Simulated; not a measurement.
These are the eigenvalues of the occupied orbitals of an atom or ion with whole-number occupations (eV). Calculated with a radial shooting solver on a logarithmic mesh with Libxc functionals: scalar-relativistic Kohn-Sham, PBE, spin-polarised, spherical densities, point nucleus.

orbital  eigenvalue
1s up     -220263.1
1s down   -220263.1
2s up     -45967.14
2s down   -45967.13
2p up     -32805.79
2p down   -32805.78
3s up     -12449.45
3s down   -12449.45
3p up     -8972.409
3p down   -8972.403
3d up     -7157.720
3d down   -7157.714
4s up     -3648.677
4s down   -3648.668
4p up     -2531.087
4p down   -2531.079
4d up     -1842.305
4d down   -1842.296
4f up     -1227.474
4f down   -1227.465
5s up     -1000.389
5s down   -1000.373
5p up     -625.6009
5p down   -625.5865
5d up     -370.1586
5d down   -370.1407
6s up     -210.0969
6s down   -210.0560
5f up     -139.8185
5f down   -139.7942
6p up     -102.8711
6p down   -102.8356
6d up      -31.1028
6d down    -30.9888
7s up      -25.4204
7s down    -25.0663
7p up       -6.3865
7p down     -5.8456

Which element is it, and in what charge state? The configuration may be excited. Open shells, if any, are filled with parallel spins first.

Answer. Z = 117, tennessine, charge 0: Ts in [Rn] 5f14 6d10 7s2 7p5. The list shows which subshells hold electrons but not how many an open one holds; the 1s level, -8094.5 hartree, gives Z - s = 127.2 by -(Z - s)^2/2, which with screening and relativity narrows Z to a few neighbours, and the depths of the outer levels then fix element, charge and occupations together.

The run behind this took 3 s of wall time on one thread (processor not recorded).
